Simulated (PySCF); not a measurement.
CH₇InO, neutral, multiplicity 1. Atoms are numbered in the order given.

```xyz
10

In    -0.3736    -0.1188     0.0000
H     -1.1571     0.3580    -1.5076
H     -1.1571     0.3580     1.5076
C      1.2087    -1.6238     0.0000
H      0.7629    -2.6390     0.0000
H      1.8420    -1.5233     0.9029
H      1.8420    -1.5233    -0.9029
O      0.9595     1.9536     0.0000
H      0.6237     2.4521    -0.7704
H      0.6237     2.4521     0.7704
```

Geometry: PBE-D3(BJ)/def2-SVP. The def2 effective core potentials stand for the cores of In; spin–orbit coupling is left out.

Calculation: ωB97X/def2-TZVPD (PySCF).

Mulliken values depend strongly on the basis, most of all with diffuse functions as here. ESP charges are fitted to the potential on shells at 1.4 to 2.0 van der Waals radii. Atomic charges (e):

```json
[
 {"atom": "In1", "Mulliken": "0.83", "ESP fit": "0.68"},
 {"atom": "H2", "Mulliken": "-0.27", "ESP fit": "-0.30"},
 {"atom": "H3", "Mulliken": "-0.27", "ESP fit": "-0.30"},
 {"atom": "C4", "Mulliken": "-0.95", "ESP fit": "-0.49"},
 {"atom": "H5", "Mulliken": "0.23", "ESP fit": "0.09"},
 {"atom": "H6", "Mulliken": "0.19", "ESP fit": "0.09"},
 {"atom": "H7", "Mulliken": "0.19", "ESP fit": "0.09"},
 {"atom": "O8", "Mulliken": "-0.65", "ESP fit": "-0.59"},
 {"atom": "H9", "Mulliken": "0.35", "ESP fit": "0.36"},
 {"atom": "H10", "Mulliken": "0.35", "ESP fit": "0.36"}
]
```
